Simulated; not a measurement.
Species: Tm XXV. Configuration: [Ar] 3d10 4s2 4p5 4d9 4f1 (not the ground configuration). All-electron calculation, scalar-relativistic Kohn-Sham, exchange-only LDA, spin-unpolarised, spherical densities, point nucleus. Program: a radial shooting solver on a logarithmic mesh with Libxc functionals.

Normalised radial functions P(r) = r R(r), r in bohr:

r,4s,4d
0.003079,0.3062,0.0003
0.004009,0.3559,0.0007
0.005221,0.4026,0.0013
0.006744,0.4377,0.0027
0.008781,0.4517,0.0054
0.01143,0.4272,0.0109
0.01489,0.3452,0.0217
0.01939,0.1891,0.0422
0.02504,-0.0366,0.0785
0.03261,-0.3218,0.1438
0.04246,-0.5890,0.2512
0.05529,-0.7153,0.4125
0.07142,-0.5717,0.6168
0.093,-0.0911,0.8371
0.1211,0.5781,0.9692
0.1577,1.0301,0.8641
0.2037,0.8268,0.4181
0.2652,-0.1207,-0.3613
0.3454,-1.2528,-1.1749
0.4497,-1.7486,-1.5931
0.5809,-1.3873,-1.4137
0.7564,-0.6684,-0.8433
0.985,-0.1856,-0.3192
1.283,-0.0264,-0.0687
1.657,-0.0018,-0.0078
2.157,0.0000,-0.0003
2.809,0.0000,0.0000

4s: eigenvalue -1136.9 eV, 3 radial nodes at r = 0.0241, 0.0966, 0.258 bohr, <r> = 0.472 bohr, 90 % of the charge inside 0.671 bohr. 4d: eigenvalue -850.08 eV, 1 radial node at r = 0.237 bohr, <r> = 0.502 bohr, 90 % of the charge inside 0.736 bohr.

Timing: the calculation behind this took 0.09 s of wall time on one thread (processor not recorded).
